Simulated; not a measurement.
Rh6+, 39 electrons, occupied as [Ar] 3d10 4s1 4p6 4d4 (not the ground configuration).

All-electron calculation, Dirac Kohn-Sham, PBE, spin-unpolarised, spherical densities, point nucleus; open shells fill j = l - 1/2 first. Program: a radial shooting solver on a logarithmic mesh with Libxc functionals.

Energy parts (hartree):
| part | energy |
|---|---|
| total | -4772.87981 |
| kinetic | 4976.47281 |
| electron-nucleus | -11417.97824 |
| Hartree | 1804.10971 |
| exchange-correlation | -135.48409 |

Orbitals (lengths in bohr, moments of r in powers of bohr; <r^-3> diverges for s and p1/2):
[
 {"orbital": "1s1/2", "occ.": "2", "eigenvalue (hartree)": "-849.8575", "<1/r>": "47.06", "<r^-3>": "-"},
 {"orbital": "2s1/2", "occ.": "2", "eigenvalue (hartree)": "-126.2910", "<1/r>": "10.79", "<r^-3>": "-"},
 {"orbital": "2p1/2", "occ.": "2", "eigenvalue (hartree)": "-117.1978", "<1/r>": "10.77", "<r^-3>": "-"},
 {"orbital": "2p3/2", "occ.": "4", "eigenvalue (hartree)": "-111.8826", "<1/r>": "10.17", "<r^-3>": "3021"},
 {"orbital": "3s1/2", "occ.": "2", "eigenvalue (hartree)": "-25.50454", "<1/r>": "3.748", "<r^-3>": "-"},
 {"orbital": "3p1/2", "occ.": "2", "eigenvalue (hartree)": "-21.94691", "<1/r>": "3.651", "<r^-3>": "-"},
 {"orbital": "3p3/2", "occ.": "4", "eigenvalue (hartree)": "-21.03003", "<1/r>": "3.507", "<r^-3>": "529.2"},
 {"orbital": "3d3/2", "occ.": "4", "eigenvalue (hartree)": "-14.73750", "<1/r>": "3.336", "<r^-3>": "79.96"},
 {"orbital": "3d5/2", "occ.": "6", "eigenvalue (hartree)": "-14.55634", "<1/r>": "3.299", "<r^-3>": "75.67"},
 {"orbital": "4s1/2", "occ.": "1", "eigenvalue (hartree)": "-6.37286", "<1/r>": "1.459", "<r^-3>": "-"},
 {"orbital": "4p1/2", "occ.": "2", "eigenvalue (hartree)": "-5.24490", "<1/r>": "1.357", "<r^-3>": "-"},
 {"orbital": "4p3/2", "occ.": "4", "eigenvalue (hartree)": "-5.08248", "<1/r>": "1.317", "<r^-3>": "94.24"},
 {"orbital": "4d3/2", "occ.": "4", "eigenvalue (hartree)": "-3.29999", "<1/r>": "1.099", "<r^-3>": "10.72"},
 {"orbital": "4d5/2", "occ.": "0", "eigenvalue (hartree)": "-3.27607", "<1/r>": "1.090", "<r^-3>": "10.14"},
 {"orbital": "5s1/2", "occ.": "0", "eigenvalue (hartree)": "-2.40172", "<1/r>": "0.6493", "<r^-3>": "-"},
 {"orbital": "5p1/2", "occ.": "0", "eigenvalue (hartree)": "-2.05541", "<1/r>": "0.5946", "<r^-3>": "-"},
 {"orbital": "5p3/2", "occ.": "0", "eigenvalue (hartree)": "-2.01782", "<1/r>": "0.5827", "<r^-3>": "21.97"}
]

The highest occupied level is 4d3/2 at -89.797 eV. Summed over all electrons, <r^2> = 17.88 bohr^2, which gives a Langevin (diamagnetic) susceptibility term of -14.2 x 10^-6 cm^3/mol.

Cost: the run behind this took 0.14 s of wall time on one thread (processor not recorded).
